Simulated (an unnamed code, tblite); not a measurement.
Cost and result up the ladder for In4As5H16⁺ (25 atoms). Total charge 1; singlet. Geometry: r2SCAN-D4/def2-SVP.

```tsv
atom	x (Å)	y (Å)	z (Å)
In1	-0.257	-0.452	-2.697
In2	-1.311	-2.745	1.639
In3	3.307	0.057	0.639
In4	-1.131	2.204	1.186
As5	2.265	-0.093	-1.911
As6	-1.100	-2.421	-1.100
As7	-1.386	1.654	-1.444
As8	-1.992	-0.121	2.172
As9	1.520	2.008	1.428
H10	-0.604	-0.560	-4.371
H11	0.315	-2.838	2.154
H12	-2.769	-3.610	1.840
H13	4.800	0.865	0.475
H14	2.695	-1.357	1.381
H15	-1.894	3.652	1.692
H16	3.018	-1.160	-2.671
H17	2.734	1.076	-2.745
H18	-0.299	-3.598	-1.607
H19	-2.407	-2.823	-1.743
H20	-2.862	1.638	-1.762
H21	-1.041	2.901	-2.222
H22	-3.495	0.035	2.129
H23	-1.846	0.082	3.663
H24	2.010	3.363	0.971
H25	1.732	2.244	2.906
```

The unnamed code on 2 threads of AMD EPYC 7R13 on a shared host and a share (18 GiB) of an NVIDIA H100 80GB HBM3; xTB runs through tblite. Times are rough, summed over both states, and most runs start from the orbitals of an earlier one. PBE0-D4/def2-TZVP serves as the yardstick here, not as an exact answer. The other state is a doublet.

In the def2 sets In takes a core potential; there is no spin–orbit coupling. The xTB rows come from tblite. Single mean-field runs in def2-TZVP are fitted with def2-universal-jkfit. HOMO above LUMO, or a gap near zero within one spin, warns that the state may not be the lowest or that an electron is smeared out.

Raw xTB energies of ions are shifted by several eV.

| level | functions | wall time | vertical IE (eV) | difference from PBE0-D4/def2-TZVP (eV) | remarks |
| --- | --- | --- | --- | --- | --- |
| GFN2-xTB | 97 | – | 15.03 | 3.29 | – |
| GFN1-xTB | 113 | – | 14.69 | 2.94 | – |
| PBE-D4/def2-TZVP (with forces) | 536 | 11 s | 11.30 | -0.45 | gap within one spin near zero (+2 doublet) |
| PBE0-D4/def2-TZVP | 536 | 14 s | 11.75 | 0.00 | – |
| BHLYP-D4/def2-TZVP | 536 | 14 s | 12.07 | 0.33 | – |
